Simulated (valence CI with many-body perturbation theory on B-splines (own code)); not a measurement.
# Energy levels of Cm81+

Calculated by relativistic CI+MBPT: five valence electrons over a frozen Dirac-Fock core [Ne], a basis of 11 s, 11 p, 10 d, 8 f, 5 g, 2 h functions for each j, with the one-electron correlation potential Σ1 (screened to all orders), the two-electron term Σ2, the three-electron term Σ3, Breit, model QED; selected single and double excitations, second order for the rest, scaled by the run's own slope (own B-spline code, finite nucleus).

The last digits are not significant, and no measured levels were compared; by estimate large intervals hold to a few tenths of a per cent, small ones and those within an open d or f shell to about a per cent. Among the levels kept, up to 3400 cm⁻¹ of a level comes from second order outside the variational space, and about a tenth of that is noise between levels of different J, which matters for small intervals.

Levels 136 to 175 of 175, with energies above the lowest level, (3s^2 3p1/2^2 3p3/2) J=3/2. "Leading %" is the weight of the configuration and term that name the level; weights of strongly mixed levels are sums over their largest components and can fall short. In the jj column 3d3/2^4 stands for four electrons in 3d with j = 3/2.

```tsv
No.	Configuration	Term	J	E (Ry)	Leading %	g	Second component	Leading jj
136	3s3p³3d	⁴D°	7/2	255.38	38	1.214	14 % 3s3p³3d ²F°	3s 3p1/2 3p3/2^2 3d5/2 (96 %)
137	3p⁴3d	⁴D	5/2	255.47	23	1.076	17 % 3p⁴3d ²F	3p1/2^2 3p3/2^2 3d3/2 (70 %)
138	3s3p³3d	²F°	7/2	255.60	39	1.194	14 % 3s3p³3d ⁴F°	3s 3p1/2 3p3/2^2 3d5/2 (84 %)
139	3s3p³3d	²P°	3/2	255.61	21	1.082	16 % 3s3p³3d ²D°	3s 3p1/2 3p3/2^2 3d5/2 (78 %)
140	3s3p³3d	²D°	5/2	255.92	32	1.098	23 % 3s3p³3d ²F°	3s 3p1/2 3p3/2^2 3d5/2 (85 %)
141	3s3p³3d	²S°	1/2	256.28	21	1.209	18 % 3s3p³3d ⁴D°	3s 3p1/2 3p3/2^2 3d5/2 (68 %)
142	3p⁴3d	²D	3/2	256.36	27	0.885	12 % 3s3p²3d² ⁴F	3s 3p1/2 3p3/2 3d3/2^2 (53 %)
143	3s3p³3d	²D°	3/2	257.01	34	1.102	12 % 3s3p³3d ²P°	3s 3p1/2 3p3/2^2 3d5/2 (86 %)
144	3s3p³3d	²D°	3/2	257.53	28	1.204	14 % 3s3p³3d ²P°	3s 3p1/2 3p3/2^2 3d5/2 (74 %)
145	3s3p³3d	²D°	5/2	257.56	13	1.120	13 % 3s3p³3d ⁴D°	3s 3p1/2 3p3/2^2 3d5/2 (75 %)
146	3s3p²3d²	²D	3/2	257.70	20	1.137	13 % 3s3p²3d² ⁴P	3s 3p1/2 3p3/2 3d3/2^2 (85 %)
147	3s3p²3d²	⁴G	5/2	257.83	27	0.940	20 % 3s3p²3d² ²F	3s 3p1/2 3p3/2 3d3/2^2 (96 %)
148	3s²3p3d²	⁴G°	9/2	257.91	46	1.143	21 % 3s3p³3d ²G°	3s^2 3p3/2 3d3/2 3d5/2 (69 %)
149	3s²3p3d²	²H°	11/2	258.15	71	1.119	26 % 3s²3p3d² ⁴G°	3s^2 3p3/2 3d3/2 3d5/2 (96 %)
150	3s3p²3d²	²G	7/2	258.37	27	0.942	25 % 3s3p²3d² ⁴H	3s 3p1/2 3p3/2 3d3/2^2 (96 %)
151	3p⁴3d	²D	3/2	258.50	19	1.209	11 % 3s3p²3d² ⁴P	3s 3p1/2 3p3/2 3d3/2^2 (55 %)
152	3s3p²3d²	⁴G	5/2	258.64	18	1.140	12 % 3s3p²3d² ⁶D	3s 3p1/2 3p3/2 3d3/2^2 (97 %)
153	3s²3p3d²	⁴F°	7/2	258.72	27	1.201	17 % 3s3p³3d ²F°	3s^2 3p3/2 3d3/2 3d5/2 (64 %)
154	3s3p²3d²	⁴D	3/2	258.81	25	1.197	16 % 3s3p²3d² ⁶D	3s 3p1/2 3p3/2 3d3/2^2 (94 %)
155	3s²3p3d²	²G°	7/2	259.14	40	1.084	19 % 3s²3p3d² ⁴D°	3s^2 3p3/2 3d3/2 3d5/2 (92 %)
156	3s²3p3d²	⁴D°	5/2	259.28	41	1.318	21 % 3s²3p3d² ⁴P°	3s^2 3p3/2 3d3/2 3d5/2 (78 %)
157	3s²3p3d²	⁴P°	5/2	259.36	21	1.137	18 % 3s²3p3d² ²D°	3s^2 3p3/2 3d3/2 3d5/2 (77 %)
158	3s3p²3d²	⁴P	1/2	259.48	23	1.877	21 % 3s3p²3d² ⁶D	3s 3p1/2 3p3/2 3d3/2^2 (82 %)
159	3s3p²3d²	²D	5/2	259.53	25	1.307	18 % 3s3p²3d² ⁴P	3s 3p1/2 3p3/2 3d3/2^2 (96 %)
160	3s²3p3d²	⁴D°	3/2	259.65	26	1.091	22 % 3s²3p3d² ²D°	3s^2 3p3/2 3d3/2 3d5/2 (70 %)
161	3s3p²3d²	⁴D	7/2	259.67	11	1.162	9 % 3s3p²3d² ²F	3s 3p1/2 3p3/2 3d3/2^2 (74 %)
162	3s²3p3d²	²S°	1/2	260.26	23	1.534	19 % 3s3p³3d ²S°	3s^2 3p3/2 3d3/2 3d5/2 (61 %)
163	3s²3p3d²	²G°	7/2	261.05	33	1.100	14 % 3s²3p3d² ²F°	3s^2 3p3/2 3d3/2 3d5/2 (80 %)
164	3s²3d³	²D	3/2	261.21	11	0.947	10 % 3s3p²3d² ²D	3s 3p1/2 3p3/2 3d3/2^2 (60 %)
165	3s²3p3d²	²G°	9/2	261.37	63	1.073	16 % 3s²3p3d² ²H°	3s^2 3p3/2 3d3/2 3d5/2 (86 %)
166	3s²3p3d²	⁴D°	5/2	261.68	29	1.177	20 % 3s²3p3d² ²D°	3s^2 3p3/2 3d3/2 3d5/2 (72 %)
167	3s3p²3d²	²P	1/2	261.81	36	1.130	21 % 3s3p²3d² ⁴D	3s 3p1/2 3p3/2 3d3/2^2 (98 %)
168	3s²3p3d²	²D°	3/2	261.96	49	0.973	10 % 3s²3p3d² ⁴P°	3s^2 3p3/2 3d3/2 3d5/2 (88 %)
169	3s²3p3d²	⁴S°	3/2	262.45	24	1.329	12 % 3s²3p3d² ²P°	3s^2 3p3/2 3d3/2 3d5/2 (65 %)
170	3s²3p3d²	²P°	1/2	262.72	70	0.630	19 % 3s²3p3d² ⁴D°	3s^2 3p3/2 3d3/2 3d5/2 (93 %)
171	3s²3p3d²	²F°	5/2	262.85	65	0.918	12 % 3s²3p3d² ²D°	3s^2 3p3/2 3d3/2 3d5/2 (82 %)
172	3s3p²3d²	²F	5/2	263.18	29	0.961	19 % 3s3p²3d² ⁴G	3s 3p1/2 3p3/2 3d3/2^2 (90 %)
173	3s3p²3d²	²D	3/2	263.49	26	0.913	13 % 3s3p²3d² ⁴F	3s 3p1/2 3p3/2 3d3/2^2 (85 %)
174	3s3p²3d²	²P	1/2	263.83	32	1.063	23 % 3s3p²3d² ⁴D	3s 3p1/2 3p3/2 3d3/2^2 (92 %)
175	3s²3d³	²D	3/2	268.26	28	0.802	24 % 3s²3d³ ⁴F	3s^2 3d3/2^3 (63 %)
```

Where two levels of one J and parity lie close, their mixing, g and order are uncertain.

The run behind this took 2.4 min of wall time on one thread of Arm Neoverse V1. The host was shared with other jobs.
